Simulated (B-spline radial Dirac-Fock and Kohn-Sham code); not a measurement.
Method: Dirac-Fock ΔSCF + Breit + QED. Computed with an atomic code on a B-spline grid. No correlation.

**Question.** Identify the element and charge state from the binding energies below (tabulated ground configuration; the least bound level is included).

| level | binding energy (eV) |
| --- | --- |
| L1 | 17828.3 |
| L3 | 14704.5 |
| M1 | 5039.2 |
| M2 | 4728.9 |
| N1 | 1820.6 |
| N5 | 1285.1 |
| N6,7 | 999.7 |

**Answer.** Po²⁸⁺: Z = 84 with 56 electrons, [Kr] 4d10 4f10.

**Question.** An atom or ion in its tabulated ground configuration has these computed binding energies (the last is its least bound level). Which is it?

| level | binding energy (eV) |
| --- | --- |
| L1 | 32820.7 |
| L2 | 31913.6 |
| L3 | 26094.9 |
| M1 | 12086.5 |
| M2 | 11692.1 |
| M3 | 10231.1 |
| M4,5 | 9499.6 |

**Answer.** Fm⁷³⁺: Z = 100 with 27 electrons, [Ar] 3d9.
